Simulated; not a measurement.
Reactions of CH8N2Si2, SMILES `N=C([SiH3])[SiH2]N`.

Calculated with an electronic-structure code (gas phase, PBE0-D4/def2-TZVP geometries, no zero-point term in ΔE). CCSD(T)/CBS adds triple-zeta CCSD(T) − MP2 to the extrapolated MP2 energy (def2 sets, frozen cores). This one scheme is used for every species. DFT in def2-TZVPP. For Ga, Ge, Se outer-core shells are correlated without core-valence functions, which leaves a few kJ/mol of doubt a bond. Scalar relativity is left out up to krypton. Each species was taken in one conformer, which may not be the lowest.

| reaction | PBE0-D4 (kcal/mol) | CCSD(T)/CBS(def2) (kcal/mol) |
| --- | --- | --- |
| `N=C([SiH3])[SiH2]N` + `[OH][GaH][F]` → `[F][GaH][O][SiH3]` + `N=C[SiH2]N` | -24.8 | -27.1 |
| `N=C([SiH3])[SiH2]N` + `O=CO` → `N[SiH2]OC=O` + `N=C[SiH3]` | -22.0 | -24.9 |
| `N=C([SiH3])[SiH2]N` + `NCN` → `NCN[SiH2]N` + `N=C[SiH3]` | -14.5 | -15.9 |
| `N=C([SiH3])[SiH2]N` + `[OH][AlH][SiH3]` → `[SiH3][O][AlH][SiH3]` + `N=C[SiH2]N` | -25.8 | -28.0 |
| `N=C([SiH3])[SiH2]N` + `[GeH3][SeH]` → `[SiH3][Se][GeH3]` + `N=C[SiH2]N` | -18.2 | -18.7 |
| `N=C([SiH3])[SiH2]N` + `O[SiH3]` → `N=C([SiH3])O[SiH3]` + `N[SiH3]` | -1.4 | 0.5 |
| `N=C([SiH3])[SiH2]N` + `[CH3][GeH3]` → `N[SiH2][CH2][GeH3]` + `N=C[SiH3]` | -1.4 | -2.3 |
| `N=C([SiH3])[SiH2]N` + PH₃ → `N[SiH2]P` + `N=C[SiH3]` | -5.6 | -4.7 |
| `N=C([SiH3])[SiH2]N` + `OB[SiH3]` → `[SiH3]BO[SiH3]` + `N=C[SiH2]N` | -19.2 | -21.7 |
| `N=C([SiH3])[SiH2]N` + `C=C[SiH2]N` → `C=C[SiH2]N[SiH3]` + `N=C[SiH2]N` | -14.3 | -16.1 |

Largest T1 diagnostic: 0.016, for `O=CO`.

Wall-clock times of runs on species here (4 to 14 atoms): PBE0-D4/def2-TZVPP single point (24 runs), 0.6 to 6.5 s each on 2 to 4 threads; PBE0-D4/def2-TZVP vibrational analysis (18 runs), 8.5 s to 5.3 min each on 2 to 4 threads, plus one NVIDIA H100 GPU for one of the runs. They ran on various AMD EPYC, Arm Neoverse and Intel Xeon processors (where recorded). Some hosts and some GPUs were shared with other jobs. The program was a development build.
